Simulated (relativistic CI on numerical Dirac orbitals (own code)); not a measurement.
**Am54+: q coefficients**

Calculated at this level of theory: Dirac-Coulomb-Breit CI, KLI orbitals optimised for each configuration, derivatives by finite differences, unscaled Slater integrals, QED left out (own radial code, finite nucleus).

Configuration list (outside the closed core [Ar] 3d10): 4s2 4p6 4d5, 4s2 4p6 4d4 4f, 4s2 4p4 4d7, 4s 4p6 4d6, 4p6 4d7, 4s2 4p6 4d4 5s, 4s2 4p6 4d3 5s2, 4p6 4d5 5s2. Levels of other configurations are missing.

With x = (α/α₀)² − 1 an excitation energy changes as ω = ω₀ + qx; K = 2q/ω₀ is the relative enhancement. Terms are leading LS components, so labels can repeat.

Lowest level 4s2 4p6 4d5 2D_5/2.

```csv
Level,ω₀ (cm⁻¹),q (cm⁻¹),K
4s2 4p6 4d5 6S_5/2,483621,564200,2.33
4s2 4p6 4d5 4G_7/2,538538,559200,2.08
4s2 4p6 4d5 4D_3/2,543667,562800,2.07
4s2 4p6 4d5 2H_11/2,551746,555000,2.01
4s2 4p6 4d5 2G_9/2,574479,560600,1.95
4s2 4p6 4d5 2D_5/2,589892,565200,1.92
4s2 4p6 4d5 2S_1/2,608760,577300,1.9
4s2 4p6 4d5 2F_7/2,609352,562200,1.85
4s2 4p6 4d5 2D_3/2,690836,577800,1.67
4s2 4p6 4d5 6S_5/2,1012577,1.123e+06,2.22
4s2 4p6 4d5 4D_7/2,1058077,1.125e+06,2.13
4s2 4p6 4d5 4G_11/2,1066886,1.12e+06,2.1
4s2 4p6 4d5 4G_9/2,1072547,1.122e+06,2.09
4s2 4p6 4d5 4D_1/2,1088406,1.129e+06,2.07
4s2 4p6 4d5 4P_3/2,1094417,1.128e+06,2.06
4s2 4p6 4d5 2I_13/2,1096254,1.117e+06,2.04
4s2 4p6 4d5 2F_5/2,1101998,1.125e+06,2.04
4s2 4p6 4d5 2H_9/2,1130003,1.124e+06,1.99
4s2 4p6 4d5 2G_7/2,1141665,1.123e+06,1.97
4s2 4p6 4d5 4F_5/2,1144931,1.127e+06,1.97
4s2 4p6 4d5 2D_3/2,1147053,1.123e+06,1.96
4s2 4p6 4d5 4P_1/2,1174045,1.128e+06,1.92
4s2 4p6 4d5 2G_7/2,1179856,1.125e+06,1.91
```

At this charge energies of transitions that change n are usually good to better than 1 %, and those within a shell (Δn = 0) to a few per cent.
